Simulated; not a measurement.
The numbers below are computed, except where a source is named.
Db3+, configuration [Xe] 4f14 5d10 5f14 6s1.75 6p6 6d2 7d0.25 (fractional occupations, a model configuration).

Level of theory: scalar-relativistic Kohn-Sham, exchange-only r2SCAN, spin-polarised, spherical densities, finite nucleus; open shells are filled with parallel spins first (spin-orbit coupling, left out, can overturn this in heavy ions); meta-GGA in the generalised Kohn-Sham scheme; Fermi nuclear charge, rms radius 5.96 fm (estimated from 0.836 A^(1/3) + 0.57 fm) (a radial shooting solver on a logarithmic mesh with Libxc functionals).

Energy parts (hartree):
| part | energy |
|---|---|
| total | -39443.7153 |
| kinetic | 49657.6648 |
| electron-nucleus | -102742.8928 |
| Hartree | 14237.0340 |
| exchange | -595.5212 |

Orbitals (lengths in bohr, moments of r in powers of bohr; <r^-3> diverges for s and p1/2; r(max) is where P^2 peaks):
orbital  occ.  eigenvalue (hartree)    r(max)  <r^-3>       <r^4>      <r>
1s up       1             -5947.000  0.006211       -   9.321e-08  0.01105
1s down     1             -5946.999  0.006211       -   9.321e-08  0.01105
2s up       1             -1176.125   0.03878       -  0.00001185  0.04633
2s down     1             -1176.122   0.03878       -  0.00001185  0.04633
2p up       3             -921.8853   0.03476   85420  0.00001277  0.04520
2p down     3             -921.8823   0.03476   85420  0.00001277  0.04520
3s up       1             -310.6005    0.1111       -   0.0004174   0.1202
3s down     1             -310.6001    0.1111       -   0.0004174   0.1202
3p up       3             -241.8447    0.1175   21900   0.0005658   0.1278
3p down     3             -241.8443    0.1175   21900   0.0005658   0.1278
3d up       5             -194.0526   0.09694    2101   0.0004489   0.1173
3d down     5             -194.0508   0.09694    2101   0.0004489   0.1173
4s up       1             -86.30386    0.2463       -    0.007923   0.2571
4s down     1             -86.30101    0.2463       -    0.007922   0.2571
4p up       3             -63.92730    0.2700    6174     0.01199   0.2831
4p down     3             -63.92476    0.2700    6174     0.01199   0.2831
4d up       5             -45.61571    0.2725   553.8     0.01467   0.2925
4d down     5             -45.61253    0.2725   553.8     0.01467   0.2925
4f up       7             -27.73576    0.2320   128.7     0.01418   0.2806
4f down     7             -27.73285    0.2320   128.7     0.01418   0.2806
5s up       1             -21.53536    0.4977       -      0.1247   0.5177
5s down     1             -21.52820    0.4977       -      0.1247   0.5177
5p up       3             -14.30800    0.5612    1636      0.2167   0.5906
5p down     3             -14.30241    0.5612    1635      0.2166   0.5906
5d up       5              -7.85655    0.6209   126.5      0.3989   0.6751
5d down     5              -7.85028    0.6209   126.6      0.3971   0.6747
5f up       7              -1.93125    0.7201   18.13       1.720   0.8950
5f down     7              -1.91181    0.7192   18.37       1.615   0.8866
6s up       1              -4.19768     1.026       -       2.754    1.115
6s down  0.75              -4.15979     1.024       -       2.677    1.109
6p up       3              -2.44627     1.249   269.1       7.025    1.397
6p down     3              -2.37869     1.241   277.9       6.700    1.382
6d up       2              -1.05010     1.698   11.37       35.03    2.027
6d down     0              -0.94812     1.670   11.88       34.98    2.013
6f up       0              -0.37570     4.065  0.3125       871.9    4.621
7s up       0              -1.06380     2.398       -       84.19    2.629
7s down     0              -0.95519     2.407       -       89.71    2.662
7p up       0              -0.71933     3.155   40.31       246.8    3.449
7d up    0.25              -0.43572     4.675   2.090        1052    4.969

The highest occupied level is 7d up at -11.856 eV. The configuration is held as typed, so some empty levels lie below it. Spin moment in Bohr magnetons: 2.5. The spin density at the nucleus is 1457 e/bohr^3 (1s 6, 2s -3, 3s 4, 4s 5, 5s 6, 6s 1438). The density falls to 0.001 e/bohr^3 at r = 3.68 bohr. Summed over all electrons, <r^2> = 56.25 bohr^2, which gives a Langevin (diamagnetic) susceptibility term of -44.6 x 10^-6 cm^3/mol.

The calculation behind this took 0.46 s of wall time on one thread of Arm Neoverse N1. The host was shared, so the time is rough.
